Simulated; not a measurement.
Reaction (ligand exchange at a B–C bond): `BCBC` + HCl → `CBCl` + `BC`

Computed with an electronic-structure code on PBE0-D4/def2-TZVP structures; ΔE is electronic, products minus reactants. CCSD(T)/CBS adds triple-zeta CCSD(T) − MP2 to the extrapolated MP2 energy (def2 sets, frozen cores). This one scheme is used for every species. Functionals use def2-TZVPP. One conformer a species, not always the lowest.

```json
{"level": "BLYP-D4", "ΔE (eV)": "-0.87"}
{"level": "PBE", "ΔE (eV)": "-0.87"}
{"level": "BLYP", "ΔE (eV)": "-0.93"}
{"level": "RPA@PBE/def2-TZVPP", "ΔE (eV)": "-0.83"}
```

Problem. What does CCSD(T)/CBS give? (Best estimate.)

Solution. The program gave: -0.84 eV. The listed levels differ from it by -0.03, -0.03, -0.09, 0.01 eV.

Problem. What do rigid-rotor, harmonic-oscillator terms from PBE0-D4/def2-TZVP frequencies (298.15 K, 1 bar) make of the CCSD(T)/CBS value? (Estimate.)

Solution. Computed: ΔZPE = +0.07 eV, ΔH = -0.79 eV, ΔS = 22 J/(mol·K), ΔG = -0.86 eV.

Largest T1 diagnostic among the species: 0.011.

Leaving LDA and LC-ωPBE aside and taking each functional with its dispersion term where it has one, the values, not all of them listed here, spread over 0.08 eV, from B2PLYP to revPBE-D4. LDA lies +0.07 eV from PBE without D4. At CCSD(T), def2-SVP lies −0.10 eV from the extrapolated value and def2-TZVPP −0.00 eV.

CCSD(T)/CBS has its own doubt, a few kJ/mol and more with outer-core shells, so smaller differences from it don't rank the levels.

Wall times of runs on species here (2 to 12 atoms): CCSD(T)/def2-SVP single point (4 runs), 0.1 to 5.5 s each; PBE-D4/def2-TZVPP single point (4 runs), 0.25 to 3.9 s each; LC-wPBE/def2-TZVPP single point (2 runs), 1.5 to 3.8 s each; PBE0-D4/def2-TZVP vibrational analysis (4 runs), 1.5 s to 3.3 min each. They ran on 2 threads of Arm Neoverse V1 (where recorded). Some hosts were shared, and the program was a development build.
